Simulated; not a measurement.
Reactions of C$_{2}$H$_{7}$NSn (`C[C](=N)[SnH3]`).

Isolated molecules relaxed with PBE0-D4/def2-TZVP; ΔE leaves out vibrations. CCSD(T)/CBS adds triple-zeta CCSD(T) − MP2 to the extrapolated MP2 energy (def2 sets, frozen cores). This one scheme is used for every species. DFT in def2-TZVPP. def2 core potentials past Kr. For Ga, Sn outer-core shells are correlated without core-valence functions, which leaves a few kJ/mol of doubt a bond. Scalar relativity is left out up to krypton. One conformer a species, not always the lowest.

| reaction | r2SCAN-D4 (kJ/mol) | MP2/CBS(def2) (kJ/mol) |
| --- | --- | --- |
| `C[C](=N)[SnH3]` + `C#CN` → `C#C[NH][SnH3]` + `CC=N` | -27 | -30 |
| `C[C](=N)[SnH3]` + `C[NH][GaH][CH2]F` → `F[CH2][GaH][SnH3]` + `CNC(C)=N` | -54 | -39 |
| `C[C](=N)[SnH3]` + `FCC(F)F` → `FC[CH](F)[SnH3]` + `CC(=N)F` | -15 | -9 |
| `C[C](=N)[SnH3]` + `[NH2][GaH2]` → `[GaH2][SnH3]` + `CC(=N)N` | -27 | -8 |
| `C[C](=N)[SnH3]` + `[OH][AlH][CH2]F` → `C[O][AlH][CH2]F` + `N=[CH][SnH3]` | 91 | 100 |
| `C[C](=N)[SnH3]` + `[CH3][AlH][SiH2]S` → `[CH3][AlH][SiH2][SnH3]` + `CC(=N)S` | 1 | 12 |

Give the CCSD(T)/CBS values in the same order. (Estimate.)

The calculation gave: -29, -38, -8, -10, 91, 12 kJ/mol.

Largest T1 diagnostic: 0.014, for `[NH2][GaH2]`.

Wall times of runs on species here (6 to 13 atoms): PBE0-D4/def2-TZVPP single point (19 runs), 0.45 to 7 s each; CCSD(T)/def2-TZVPP single point (19 runs), 2.7 s to 5.4 min each. They ran on 2 to 4 threads of various AMD EPYC and Arm Neoverse processors (where recorded). Some hosts were shared, so the times are rough. The program was a development build.
